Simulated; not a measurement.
`C[Se][Ga]([F])[F]` + NH₃ → `[NH2][Ga]([F])[F]` + `C[SeH]` at 298.15 K and 1 bar (ligand exchange at a Ga–Se bond).

Gas-phase electronic energies from the program, PBE0-D4/def2-TZVP geometries. CBS: MP2 limit from def2 TZ/QZ plus the TZ coupled-cluster correction, frozen cores. This one scheme is used for every species. For Ga, Se outer-core shells are correlated without core-valence functions, which leaves a few kJ/mol of doubt a bond. Scalar relativity is left out up to krypton. One conformer a species, not always the lowest.

| species | CCSD(T)/CBS energy (Eh) | H − E (kJ/mol) | S (J/(mol·K)) |
| --- | --- | --- | --- |
| `C[Se][Ga]([F])[F]` | -4564.21286 | 134.7 | 398.4 |
| NH₃ | -56.50880 | 100.5 | 192.4 |
| `[NH2][Ga]([F])[F]` | -2179.54122 | 95.5 | 322.2 |
| `C[SeH]` | -2441.15625 | 129.5 | 267.5 |

H − E and S are ideal-gas, rigid-rotor, harmonic terms from PBE0-D4/def2-TZVP, for one conformer and one mirror image of each species. 1 Eh = 2625.50 kJ/mol, R = 8.31446 J/(mol·K).

Task: By hand: ΔE, ΔH, ΔS and ΔG.

Result: ΔE = (-2179.54122) + (-2441.15625) − (-4564.21286) − (-56.50880) = 0.02419 Eh = 63.5 kJ/mol. Δ(H − E) = 95.5 + 129.5 − 134.7 − 100.5 = -10.2, so ΔH = 53.3 kJ/mol. ΔS = 322.2 + 267.5 − 398.4 − 192.4 = -1.1 J/(mol·K). ΔG = 53.3 − 298.15 × (-1.1)/1000 = 53.6 kJ/mol.

Task: By hand: the equilibrium constant, and the temperature at which ΔG would vanish if ΔH and ΔS stayed fixed.

Result: log₁₀ K = −ΔG/(RT ln 10) = -9.4. ΔH and −TΔS have one sign here, so there is no such temperature. One of them is within its doubt of zero, so this could turn.

The number of gas molecules stays the same, so ΔS is small and ΔH decides. A doubt of 5 kJ/mol in ΔE shifts log₁₀ K by 0.9 here. Other conformers and mirror images would add mixing entropy, several J/(mol·K) or more a flexible species. Modes under 60 cm⁻¹, often nearly free rotors, make the harmonic entropy too high. These are equilibria of isolated gas molecules and say nothing of rates. Largest T1 diagnostic: 0.014 (customary marks: 0.02 for closed shells, 0.045 for open ones).

Wall times of runs on species here (4 to 8 atoms): PBE0-D4/def2-TZVP relaxation (4 runs), 2.4 to 43 s each; PBE0-D4/def2-TZVP vibrational analysis (4 runs), 7.5 s to 3 min each. They ran on 2 to 4 threads of AMD EPYC 7R13 or Arm Neoverse V1 (where recorded). Some hosts were shared, and the program was a development build.
